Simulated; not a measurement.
System: C2H6FGe (charge 0, doublet). It need not be the lowest isomer of its formula. SMILES: [CH3][Ge]([CH3])[F]
Geometry: optimised at B3LYP-D3(BJ)/def2-TZVP.

Property: atomisation energy (electronic, to ground-state atoms), in kcal/mol. Cores are frozen in the correlated levels unless marked. Open shells are spin-unrestricted. Spin-orbit coupling is left out. The frozen core is the preceding noble-gas configuration, with the filled d and f shells of earlier blocks. Non-relativistic. The coupled-cluster limit lacks core correlation, which all-electron functionals hold. Basis-set limits of correlation are two-point, X^-3; Hartree-Fock from the larger set.

| level | program | atomisation energy (kcal/mol) |
|---|---|---|
| PBE-D3(BJ)/def2-TZVPD | unnamed code + dftd3 | 866.4 |
| B3LYP-D4/def2-TZVPD | unnamed code + dftd4 | 852.1 |
| BHLYP-D3(BJ)/def2-TZVPD | unnamed code + dftd3 | 831.8 |
| BHLYP-D4/def2-TZVPD | unnamed code + dftd4 | 830.8 |
| r2SCANh/def2-TZVPD | unnamed code | 852.0 |
| r2SCAN0-D4/def2-TZVPD | unnamed code + dftd4 | 846.3 |
| HSE06-D3(BJ)/def2-TZVPD | unnamed code + dftd3 | 853.7 |

Task: Estimate the value at CCSD(T)/CBS(cc-pVTZ,cc-pVQZ) as computed with an electronic-structure code.

Result: 854.3 kcal/mol, so HSE06-D3(BJ)/def2-TZVPD differs from it by -0.6 kcal/mol.
